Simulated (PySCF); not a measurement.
Quadricyclane, C7H8.
Numbering: `[CH2:1]1[C@@H:2]2[C@H:3]3[C@@H:4]2[C@H:5]2[C@@H:6]1[C@@H:7]32`

Probes without a nucleus sit at each ring's centroid and 1 Å off its mean plane on both sides; NICS is minus the shielding there, NICSzz its component along the normal. Level: GIAO PBE0/pcSseg-2 (PySCF, non-relativistic, gas phase) on the PBE0-D3(BJ)/def2-TZVP geometry, one conformer.

Ring bond lengths (Å), with Mayer bond orders in brackets: C1–C2 1.506 (0.97), C2–C3 1.507 (1.01), C3–C7 1.538 (1.00), C7–C6 1.507 (1.01), C6–C1 1.506 (0.97); C2–C3 1.507 (1.01), C3–C4 1.506 (0.95), C4–C2 1.507 (1.01); C3–C4 1.506 (0.95), C4–C5 1.538 (1.00), C5–C7 1.506 (0.95), C7–C3 1.538 (1.00); C5–C6 1.507 (1.01), C6–C7 1.507 (1.01), C7–C5 1.506 (0.95).

Give the NICS values of each ring in ppm.

```
          ring                                            type  NICS(0)  NICS(1), two faces  NICS(1)zz, two faces  rms pucker (Å)  centre to ring atoms, mean (Å)
C1–C2–C3–C7–C6  5-membered carbocycle; formal bonds all single    -14.9        -23.8 / -3.8          -21.9 / -9.1            0.14                            1.27
      C2–C3–C4  3-membered carbocycle; formal bonds all single    -47.2       -11.3 / -15.0         -30.5 / -38.2            0.00                            0.87
   C3–C4–C5–C7  4-membered carbocycle; formal bonds all single    -11.8         3.0 / -16.7          10.2 / -10.2            0.00                            1.08
      C5–C6–C7  3-membered carbocycle; formal bonds all single    -47.2       -11.3 / -15.0         -30.4 / -38.2            0.00                            0.87
```

What do they say, and how far can they be read as aromaticity?

- C1–C2–C3–C7–C6: mean NICS(1)zz -15.5 ppm, shielded. C1, C2, C3, C6, C7 have four or more neighbours, and the NICS criterion for π rings isn't applied. The two faces differ by 12.8 ppm, so no symmetry operation interchanges them.
- C2–C3–C4: mean NICS(1)zz -34.3 ppm, shielded. C2, C3, C4 have four or more neighbours, so the value isn't read as a sign of a π ring current. The two faces differ by 7.7 ppm, so no symmetry operation interchanges them. NICS(0) lies 34 ppm below the mean NICS(1).
- C3–C4–C5–C7: mean NICS(1)zz 0.0 ppm, near zero. C3, C4, C5, C7 have four or more neighbours, so the value isn't read as a sign of a π ring current. The two faces differ by 20.4 ppm, so no symmetry operation interchanges them.
- C5–C6–C7: mean NICS(1)zz -34.3 ppm, shielded. C5, C6, C7 have four or more neighbours; no verdict on aromaticity is drawn. The two faces differ by 7.8 ppm, so no symmetry operation interchanges them. NICS(0) lies 34 ppm below the mean NICS(1).

List the ring angles and the Hirshfeld charges of the ring atoms.

- C1–C2–C3–C7–C6: C1 98.8° (-0.081 e), C2 110.6° (-0.051 e), C3 104.4° (-0.056 e), C7 104.4° (-0.056 e), C6 110.6° (-0.051 e); sum 528.7° against 540° for a flat convex ring.
- C2–C3–C4: C2 60.0° (-0.051 e), C3 60.0° (-0.056 e), C4 60.0° (-0.056 e); sum 180.0° against 180° for a flat convex ring.
- C3–C4–C5–C7: C3 90.0° (-0.056 e), C4 90.0° (-0.056 e), C5 90.0° (-0.056 e), C7 90.0° (-0.056 e); sum 360.0° against 360° for a flat convex ring.
- C5–C6–C7: C5 60.0° (-0.056 e), C6 60.0° (-0.051 e), C7 60.0° (-0.056 e); sum 180.0° against 180° for a flat convex ring.

On Arm Neoverse V1, one thread (shared host), this took 74 s of wall time (with the writing of density and orbital grids) and 1.5 GiB of memory at its peak. This is the whole shielding run at PBE0/pcSseg-2, SCF included.
